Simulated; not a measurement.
Cs IV, configuration [Kr] 4d8 5s2 5p4 5d2 (not the ground configuration). Calculated with a radial shooting solver on a logarithmic mesh with Libxc functionals: scalar-relativistic Kohn-Sham, r2SCAN, spin-unpolarised, spherical densities, finite nucleus; meta-GGA in the generalised Kohn-Sham scheme; Fermi nuclear charge, rms radius 4.8041 fm.

Local quantities along the radius. ELF = 1/(1 + alpha^2) is the electron localisation function; alpha = (tau - tau_W)/tau_unif compares the Pauli kinetic energy density with that of the uniform gas. tau is taken from the large components.

```
   r/bohr * ELF (the largest magnitude, 0.999, reaches the edge; | marks zero)
 0.002155 |                                                      *
 0.002874 |                                                      *
 0.003833 |                                                      *
 0.005112 |                                                      *
 0.006818 |                                                      *
 0.009021 |                                                      *
  0.01203 |                                                     *
  0.01605 |                                                   *
   0.0214 |                                            *
  0.02855 |                           *
  0.03808 |                 *
  0.05038 |                       *
   0.0672 |                                     *
  0.08962 |                                       *
   0.1195 |                         *
   0.1594 |                  *
   0.2109 |                                  *
   0.2814 |                                         *
   0.3753 |                    *
   0.5005 |               *
   0.6675 |                                        *
   0.8832 |                                *
    1.178 |           *
    1.571 |                            *
    2.096 |                                 *
    2.795 |            *
    3.698 | *
    4.933 *
    6.579 *
```

On this mesh the ELF has minima near r = 0.038, 0.16, 0.43, 1.2 bohr, which separate the shells, and maxima near 0.0011 (1.00), 0.078 (0.75), 0.28 (0.76), 0.67 (0.75), 1.8 (0.65).

Run time: the run behind this took 0.13 s on one thread (processor not recorded).
